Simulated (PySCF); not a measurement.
Electronic absorption of C4H3F3S

Compound: C4H3F3S.
Z-matrix (Å and degrees, GFN2-xTB geometry), rows numbered from 1:
```
F 
C   1  1.3267
F   2  1.3222  1  111.05
C   2  1.3274  1  122.83  3  -178.79
F   4  1.3464  2  118.96  1  -179.99
C   4  1.4962  2  125.56  1    -1.99
C   6  1.4987  4  110.91  2  -109.65
S   7  1.6084  6  123.67  4   132.76
H   6  1.0901  4  110.29  2    13.07
H   6  1.0969  4  108.01  2   132.36
H   7  1.0855  6  115.78  4   -47.94
```

Level of theory: TDDFT PBE0/def2-SVPD, vertical, gas phase, core orbitals frozen in the response (PySCF 2.14.0, density-fitted response routines).

| state | λ (nm) | E (eV) | f | main configurations (H = HOMO, L = LUMO) |
| --- | --- | --- | --- | --- |
| S1 | 517.2 | 2.40 | 0.0003 | H→L (98%) |
| S2 | 299.5 | 4.14 | 0.017 | H-1→L (98%) |
| S3 | 205.6 | 6.03 | 0.010 | H→L+1 (88%) |
| S4 | 204.0 | 6.08 | 0.173 | H-2→L (76%), H→L+2 (17%) |
| S5 | 195.0 | 6.36 | 0.180 | H→L+2 (66%), H-2→L (13%), H→L+1 (9%) |
| S6 | 187.6 | 6.61 | 0.0026 | H-3→L (96%) |

Triplets (Tamm–Dancoff): T1 1.86 eV, H→L (97%); T2 3.28 eV, H-2→L (94%).

The lowest singlet lies at 2.40 eV (517 nm, visible) and is dark (f under 0.0005); its leading configuration is HOMO→LUMO (98%). The strongest level in the table is S5 at 6.36 eV (195 nm, f = 0.180). S1 has the pattern of n→π* at C=S. Of the 6 states listed, 4 reach f = 0.01 and 1 stays under 0.0005. The oscillator strengths of these states sum to 0.382; summed over the whole spectrum of an exact calculation they would give the number of electrons, 70 (Thomas–Reiche–Kuhn). Weighted by f, the mean energy of these states is 6.12 eV. S1 lies in the visible range (380 to 750 nm), at 517 nm, dark in the vertical dipole picture (f under 0.0005); light of that wavelength is green, and its complementary colour is purple; a Tamm–Dancoff triplet lies at 666 nm, without intensity as long as spin–orbit coupling is left out. Singlets were solved by full linear response, triplets in the Tamm–Dancoff approximation.

One conformer stands for the species.

The TDDFT PBE0/def2-SVPD run behind this (11 atoms in its input) took 25 s of wall time on one thread of Arm Neoverse V1, with a peak memory of 0.9 GiB. The host was shared with other jobs.
